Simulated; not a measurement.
Input:

Input:
```yaml
crystal:
  periodic: [false, false, false]
  atoms:
    - {symbol: Sn, position_ang: [-0.00000000, -0.00000000, -0.28788838]}
    - {symbol: F, position_ang: [0.00000000, 0.00000000, 1.59937991]}
basis:
  gaussian:
    orbitals: def2-SVPD
total_charge: 1
magnetization: {spin_polarized: false}
correlation: {method: ccsd_t, electrons: outside_noble_gas}
output: {forces: true}
```

What final total energy does it print?

-312.75223 Eh (CCSD(T)/def2-SVPD). The basis has 55 functions.
